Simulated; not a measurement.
Valence configurations of U+ (all share [Rn]). Method: scalar-relativistic Kohn-Sham, r2SCAN, spin-polarised, spherical densities, finite nucleus; open shells are filled with parallel spins first (spin-orbit coupling, left out, can overturn this in heavy ions); meta-GGA in the generalised Kohn-Sham scheme; Fermi nuclear charge, rms radius 5.8571 fm; computed with a radial shooting solver on a logarithmic mesh with Libxc functionals. Energies are relative to 5f3 7s2; eigenvalues in eV for spin up.

\begin{tabular}{lrrrrrr}
valence & E (eV) & moment (Bohr magnetons) & e(5f) & e(6d) & e(7p) & e(7s) \\ \hline
5f4 7s1 & -0.799 & 5 & -7.169 & - & - & -9.179 \\
5f3 6d1 7s1 & -0.043 & 5 & -9.955 & -8.433 & - & -9.967 \\
5f3 7s2 & 0.000 & 3 & -11.352 & - & - & -10.092 \\
5f4 6d0.5 7s0.5 & 0.120 & 5 & -6.662 & -6.890 & - & -8.649 \\
5f3 6d0.5 7s1.5 & 0.233 & 4 & -10.693 & -8.708 & - & -10.074 \\
5f2.5 6d0.5 7s2 & 1.473 & 3 & -12.940 & -9.596 & - & -10.481 \\
5f1 6d3 7s1 & 6.715 & 5 & -16.061 & -10.831 & - & -11.239 \\
5f3 7p2 & 7.300 & 5 & -13.754 & - & -7.451 & - \\
5f2 7s2 7p1 & 7.779 & 3 & -17.338 & - & -7.434 & -12.260 \\
5f1 6d2 7s1 7p1 & 11.826 & 5 & -19.006 & -12.715 & -7.377 & -12.760 \\
\end{tabular}

NIST lists [Rn] 5f3 7s2 as the ground configuration; this level of theory puts 5f4 7s1 lower, by 0.799 eV. The energies are those of spherical high-spin densities, not of single terms.

Time and hardware: 10 timed runs behind this took 0.37 to 0.44 s of wall time each (median 0.41 s), on one thread (processor not recorded).
